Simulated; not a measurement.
Results at the PBE0-D4/def2-TZVP geometry: LUMO energy (PBE0/def2-TZVPP) -1.62 eV; HOMO energy (PBE/def2-TZVPP) -6.01 eV; size of the dipole moment (B3LYP/def2-TZVPP) 0.70 D.

Each molecule was computed in one conformer, which needn't be the lowest.

Task: Which molecule gave them?
A. `C[C]1([AlH2])C=C1`
B. `FC1=CO[SiH2]C1`
C. `C[C]1=C[CH2][AlH]1`
D. `C=C[C](=C)[AlH2]`

Result: D. The others give `FC1=CO[SiH2]C1`: 0.03, -5.21, 1.48; `C[C]1=C[CH2][AlH]1`: -1.14, -5.97, 0.22; `C[C]1([AlH2])C=C1`: -1.39, -5.37, 1.23.

B3LYP here is the variant with VWN-RPA as its local correlation; programs differ in this.

Wall-clock times of runs on species here: PBE0-D4/def2-TZVP relaxation (4 runs), 23 to 33 s each. They ran on 4 threads of various Arm Neoverse and Intel Xeon processors. Shared hosts; development build.
